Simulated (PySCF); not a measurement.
## Fine-structure interval of No(89+) by level of theory

No(89+) [Ne] 3s2 3p1 [3p1/2^1, M_J = 1/2] → No(89+) [Ne] 3s2 3p1 [3p3/2^1, M_J = 3/2], as a difference of total energies. Computed with PySCF 2.14 in an even-tempered Gaussian basis (17 s from 41 bohr⁻², ratio 2.4; 15 p from 53 bohr⁻², ratio 2.4; 4 d from 170 bohr⁻², ratio 2.6; 4 f from 260 bohr⁻², ratio 2.6), with the two-component X2C-1e Hamiltonian. Correlated levels: 1s2 frozen; the 48 highest virtual spinors dropped. "Screened" scales the spin-orbit matrix elements by Boettger's factors to mimic the two-electron term; Breit and QED terms are absent.

```json
{"method": "GHF (screened spin-orbit)", "fine-structure interval (cm⁻¹)": "14660000"}
{"method": "GMP2 (screened spin-orbit)", "fine-structure interval (cm⁻¹)": "14648000"}
{"method": "GHF (bare spin-orbit)", "fine-structure interval (cm⁻¹)": "15037000"}
```
